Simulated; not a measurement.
Reactions of C$_{2}$H$_{6}$BFO, SMILES `OCCBF`.

Isolated molecules relaxed with PBE0-D4/def2-TZVP; ΔE leaves out vibrations. CCSD(T)/CBS adds triple-zeta CCSD(T) − MP2 to the extrapolated MP2 energy (def2 sets, frozen cores). This one scheme is used for every species. DFT in def2-TZVPP. def2 core potentials past Kr. For As, Se, Te outer-core shells are correlated without core-valence functions, which leaves a few kJ/mol of doubt a bond. Scalar relativity is left out up to krypton. One conformer a species, not always the lowest.

| reaction | HF/CBS(def2) (kcal/mol) | PBE0-D4 (kcal/mol) | B2PLYP (kcal/mol) | CCSD(T)/CBS(def2) (kcal/mol) |
| --- | --- | --- | --- | --- |
| `OCCBF` + `[AsH3]` → `OC[AsH2]` + `CBF` | 1.9 | 0.6 | 0.0 | 0.7 |
| `OCCBF` + `CC(=O)O` → `CC(=O)OBF` + `CCO` | -28.8 | -23.7 | -26.0 | -25.1 |
| `OCCBF` + `OCF` → `FBOCF` + `CCO` | -34.5 | -30.2 | -32.3 | -31.0 |
| `OCCBF` + `CB[Te]C` → `C[Te]BF` + `CBCCO` | 6.5 | 6.8 | 6.9 | 7.7 |
| `OCCBF` + `[AsH3]` → `OCC[AsH2]` + `BF` | 11.4 | 12.1 | 11.1 | 10.4 |
| `OCCBF` + H–F → `FBCF` + CH₃OH | 12.4 | 17.6 | 15.9 | 19.6 |
| `OCCBF` + CH₃OH → `COCCO` + `BF` | 14.5 | 17.9 | 16.4 | 17.4 |
| `OCCBF` + `CC[SeH]` → `CC[Se]BF` + `CCO` | -14.1 | -16.8 | -16.7 | -16.9 |

Largest T1 diagnostic: 0.015, for `CC(=O)OBF`.

Wall-clock times of runs on species here (2 to 14 atoms): PBE0-D4/def2-TZVPP single point (20 runs), 0.15 to 4.8 s each; PBE0-D4/def2-TZVP vibrational analysis (16 runs), 1.2 s to 3.1 min each. They ran on 2 to 4 threads of various AMD EPYC, Arm Neoverse and Intel Xeon processors (where recorded). Some hosts were shared, and the program was a development build.
